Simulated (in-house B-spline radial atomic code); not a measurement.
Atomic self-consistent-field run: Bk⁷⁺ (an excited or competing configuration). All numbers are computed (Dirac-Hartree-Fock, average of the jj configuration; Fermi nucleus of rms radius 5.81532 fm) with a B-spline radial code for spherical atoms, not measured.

In the input, a minus or plus after the letter marks the j = l - 1/2 or j = l + 1/2 subshell.

Command:
```bash
python run_scf.py task.json out
```
Settings (nuclear radius in fm, mass in u):
```
Z                97
configuration    1s2 2s2 2p6 3s2 3p6 3d10 4s2 4p6 4d10 4f14 5s2 5p6 5d10 5f-3 5f+1 6s2 6p6
hamiltonian      dirac
method           hf
spin_polarised   False
nucleus          fermi
rms_radius       5.81532
atomic_mass      247.07031
speed_of_light   137.035999084
```

Output (hartree, bohr):
```
 radial grid: 67 intervals, B-splines of order 8, outer radius 24.9351 bohr

 iter        energy (Eh)    residual
    1      -32152.041180    2.19e+00
    2      -32169.486910    4.47e-01
    3      -32172.813669    1.39e-01
    4      -32173.101970    4.89e-02
    5      -32173.135504    1.60e-02
    6      -32173.139196    3.64e-03
    7      -32173.139490    3.05e-04
    8      -32173.139492    6.93e-05
    9      -32173.139492    1.56e-06
   10      -32173.139492    2.61e-07

 total energy                    -32173.13949
 kinetic                           40544.9058
 electron-nucleus                 -83767.0429
 electron-electron                 11048.9977

 first-order corrections (not in the total)
   Gaunt                            51.0954
   retardation                      -5.3538
   frequency dependence             -1.3024
   self-energy                      42.8298
   Uehling                         -11.6240
   Wichmann-Kroll                    0.6553
   recoil                            0.0395

 orbital      occ     eigenvalue          <r>       <r^2>       <1/r>       r_max    small
 1s1/2      2.000     -4875.2154    0.0126022 0.000224828     135.014    0.007362  1.44e-01
 2s1/2      2.000      -939.8612    0.0520088  0.00327983     34.5669     0.04469  3.44e-02
 2p1/2      2.000      -907.1870    0.0418315  0.00223594     34.5186     0.03144  3.45e-02
 2p3/2      4.000      -723.4021    0.0527303    0.003392     24.2237       0.041  2.85e-02
 3s1/2      2.000      -247.5684     0.135649   0.0212327     12.5066      0.1265  1.19e-02
 3p1/2      2.000      -232.6784     0.127133    0.018996     12.4078      0.1168  1.19e-02
 3p3/2      4.000      -189.3301      0.14658   0.0250173     9.68827      0.1355  1.01e-02
 3d3/2      4.000      -166.1907     0.126196   0.0186991     9.57015      0.1039  9.97e-03
 3d5/2      6.000      -157.7160     0.131845   0.0202837     9.05247      0.1089  9.55e-03
 4s1/2      2.000       -69.7174     0.293364   0.0972757     5.35575      0.2808  4.39e-03
 4p1/2      2.000       -62.8465     0.290946   0.0964611     5.24598      0.2764  4.29e-03
 4p3/2      4.000       -51.0975       0.3274    0.121805     4.34056      0.3115  3.66e-03
 4d3/2      4.000       -40.2259     0.322308    0.119669     4.15837      0.2989  3.43e-03
 4d5/2      6.000       -38.0873     0.333068     0.12754     3.97656      0.3089  3.28e-03
 4f5/2      6.000       -23.7657     0.318124    0.117778     3.71712        0.26  2.91e-03
 4f7/2      8.000       -23.1617     0.323466    0.121583     3.64726      0.2646  2.85e-03
 5s1/2      2.000       -19.4530     0.603129    0.406184      2.3954      0.5763  1.45e-03
 5p1/2      2.000       -16.5999     0.623429    0.435913     2.28561      0.5899  1.36e-03
 5p3/2      4.000       -13.5853     0.696451    0.543457     1.95887      0.6584  1.14e-03
 5d3/2      4.000        -9.2939     0.763854    0.660343     1.74509      0.7011  9.41e-04
 5d5/2      6.000        -8.7106      0.78741    0.701154     1.67978      0.7226  8.93e-04
 5f5/2      3.000        -4.1218      0.99715     1.15221     1.29137       0.846  5.59e-04
 5f7/2      1.000        -4.0161      1.01602      1.1965     1.26512      0.8601  5.40e-04
 6s1/2      2.000        -5.8768      1.25582      1.7515     1.07361       1.183  4.12e-04
 6p1/2      2.000        -4.8393       1.3427      2.0071    0.997887       1.256  3.68e-04
 6p3/2      4.000        -4.1499      1.50659     2.52058    0.863091        1.41  2.94e-04
```

Cost of the run: 1.6 s on 1 thread of Arm Neoverse V2, with other jobs on the host.

For the Dirac Hamiltonian the kinetic term is c α·p + (β - 1)c².
